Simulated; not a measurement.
Fm27+, configuration [Xe] 4f14 5d5 (the NIST ground configuration). All-electron calculation, scalar-relativistic Kohn-Sham, exchange-only LDA, spin-polarised, spherical densities, point nucleus; open shells are filled with parallel spins first (spin-orbit coupling, left out, can overturn this in heavy ions). Program: a radial shooting solver on a logarithmic mesh with Libxc functionals.

Normalised radial functions P(r) = r R(r), r in bohr:

r	4f up	5s down	5p down
0.001875	0.0000	0.2912	0.0230
0.002797	0.0000	0.3342	0.0424
0.00414	0.0000	0.3530	0.0762
0.006176	0.0001	0.3203	0.1348
0.00914	0.0005	0.2024	0.2248
0.01363	0.0019	-0.0286	0.3495
0.02018	0.0075	-0.3232	0.4688
0.0301	0.0282	-0.5162	0.4809
0.04455	0.0945	-0.3181	0.2257
0.06646	0.2843	0.3352	-0.3284
0.09836	0.6975	0.7227	-0.6837
0.1467	1.3568	-0.0703	-0.0942
0.2172	1.8850	-1.0178	0.8950
0.324	1.7276	0.0261	0.3551
0.4794	0.9367	1.5956	-1.2777
0.7153	0.2415	1.1453	-1.3459
1.059	0.0225	0.2181	-0.3710
1.579	0.0004	0.0077	-0.0212

4f up: eigenvalue -1273.7 eV, 0 radial nodes, <r> = 0.300 bohr, 90 % of the charge inside 0.458 bohr. 5s down: eigenvalue -1102.0 eV, 4 radial nodes at r = 0.0131, 0.0552, 0.144, 0.322 bohr, <r> = 0.544 bohr, 90 % of the charge inside 0.760 bohr. 5p down: eigenvalue -932.03 eV, 3 radial nodes at r = 0.0533, 0.152, 0.353 bohr, <r> = 0.602 bohr, 90 % of the charge inside 0.844 bohr.

Timing: the run behind this took 0.28 s (wall time) on one thread (processor not recorded).
